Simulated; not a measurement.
Consider the formal exchange of groups at the Se–Sb bond: `[CH3][SbH][SeH]` + `CO[SiH](Cl)Cl` → `CO[Si](Cl)(Cl)[SeH]` + `[CH3][SbH2]`.

Computed with an electronic-structure code on PBE0-D4/def2-TZVP structures; ΔE is electronic, products minus reactants. CCSD(T)/CBS is the MP2 limit (def2-TZVPP, def2-QZVPP) plus CCSD(T) − MP2 in def2-TZVPP, frozen cores. Functionals use def2-TZVPP. B3LYP here is the variant with VWN-RPA as its local correlation; programs differ in this. Elements past krypton have def2 core potentials. For Sb, Se outer-core shells are correlated without core-valence functions, which leaves a few kJ/mol of doubt a bond. Scalar relativity is left out up to krypton. Each species was taken in one conformer, which may not be the lowest.

(1) Is it downhill or uphill in electronic energy at CCSD(T)/CBS, and by how much? (An estimate is asked.)

(2) What do these levels give: r2SCAN-D4, PBE0-D4, B3LYP-D4, HF/def2-TZVPP, MP2/def2-TZVPP, HF/def2-QZVPP? (Estimate.)

Largest T1 diagnostic among the species: 0.013.

Results:

(1) The calculation gave: Uphill: ΔE = +19.2 kJ/mol.

(2) The calculation gave: r2SCAN-D4 15.5, PBE0-D4 14.5, B3LYP-D4 19.7, HF/def2-TZVPP 28.8, MP2/def2-TZVPP 13.6, HF/def2-QZVPP 30.8 kJ/mol.

In def2-TZVPP, CCSD(T) changes the Hartree–Fock value by −16.1 kJ/mol (the triples alone add −1.5 kJ/mol) and MP2 changes it by −15.2 kJ/mol. The D4 term adds −6.8 kJ/mol with B3LYP and −3.7 kJ/mol with PBE0; it sums over pairs of atoms, weighted by their polarisabilities, and B3LYP, whose exchange is more repulsive, gets the larger term.

Wall-clock times of runs on species here (7 to 10 atoms): PBE0-D4/def2-TZVPP single point (4 runs), 0.85 to 5.5 s each on 2 to 4 threads, plus one NVIDIA H100 GPU for one of the runs; PBE0-D4/def2-TZVP vibrational analysis (3 runs), 33 s to 2.3 min each on 2 to 4 threads. They ran on various AMD EPYC and Arm Neoverse processors (where recorded). Some hosts and some GPUs were shared, so the times are rough. The program was a development build.
